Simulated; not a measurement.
`C[SiH](O)[SiH2]O`, charge 0, multiplicity 1.

**Question.** Give a relaxed structure at PBE0-D4/def2-TZVP. (Best estimate.)

**Answer.** Computed: 
Z-matrix (Å, degrees):
```
C
Si 1 1.861
H 1 1.093 2 110.2
H 1 1.093 2 110.6 3 119.3
H 1 1.092 2 111.2 3 -120.1
O 2 1.656 1 108.9 3 57.9
Si 2 2.354 1 114.6 3 174.1
H 2 1.494 1 108.7 3 -62.7
H 6 0.961 2 114.5 1 145.4
O 7 1.667 2 100.2 1 -139.8
H 7 1.495 2 113.9 1 -22.0
H 7 1.493 2 115.3 1 101.2
H 10 0.958 7 118.3 2 179.0
```
This is one stationary point; other conformers may exist.

Wall-clock time of a run on this molecule (13 atoms): PBE0-D4/def2-TZVP relaxation, 26 s. It ran on one NVIDIA H100 GPU, with 2 threads of AMD EPYC 7R13. The host and GPU were shared, and the program was a development build.
